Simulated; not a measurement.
# Energy profile

The step: C₂H₆AlCl ([CH3][Al]([CH3])[Cl]) + NH₃ → CH₅AlClN ([CH3][Al]([NH2])[Cl]) + CH₄; bonds formed: C2–H5; dative contacts that become bonds: Al1–N6; bonds broken: Al1–C2, H5–N6 (atoms numbered as in the saddle structure below).

```
14
angstrom
Al 0.2863 -0.6113 0.1179
C 0.0937 1.3579 0.9700
C -1.4674 -1.3564 -0.2546
Cl 1.6785 -1.6717 1.3257
H 0.7673 1.0729 -0.2462
N 1.2126 0.3001 -1.2623
H -0.7703 1.9482 0.6583
H 0.8778 2.0278 1.3320
H -0.2151 0.7959 1.8656
H -1.3821 -2.3234 -0.7592
H -2.0343 -1.5239 0.6656
H -2.0667 -0.7017 -0.8944
H 2.2163 0.2149 -1.3480
H 0.8036 0.4707 -2.1706
```

Electronic energies by CCSD(T) at an estimated basis limit (MP2 extrapolated from triple and quadruple zeta, plus CCSD(T) − MP2 in triple zeta), on PBE0-D4/def2-TZVP structures; C2H9AlClN, closed shell; no counterpoise correction. Basis: def2-TZVPP and def2-QZVPP; cores frozen in the correlated methods. Extrapolation: Hartree–Fock as exp(−7.88 √X), correlation as X^−2.97.

(1) Give the profile in kcal/mol, counted from the separated reactants. (Judge from chemistry; the value comes from the calculation.)

No T1 diagnostic of these runs exceeds 0.010.

Answers

(1) Computed:
| point | kcal/mol |
| --- | --- |
| separated: C2H6AlCl (linked as [CH3][Al]([CH3])[Cl]; Al1, C2, C3, Cl4, H7, H8, H9, H10, H11, H12; singlet) + NH3 (H5, N6, H13, H14; singlet) | 0.00 |
| start structure | -29.60 |
| saddle | 6.10 |
| end structure | -25.69 |
| separated: CH5AlClN (linked as [CH3][Al]([NH2])[Cl]; Al1, C3, Cl4, N6, H10, H11, H12, H13, H14; singlet) + CH4 (C2, H5, H7, H8, H9; singlet) | -23.78 |

The step is the kind of exchange with an N–H group that builds nitride films in atomic layer and chemical vapour deposition.

For scale, one of the runs: CCSD(T)/def2-TZVPP, 303 basis functions, launched by `dft run in.yaml --threads 8 --pin off --events-out ev --progress --plain --max-ram 19148MiB`. Time: 55 s of wall clock on 8 CPU threads of an Intel Xeon 6975P-C; the host was shared. Peak host memory: 11 GiB.
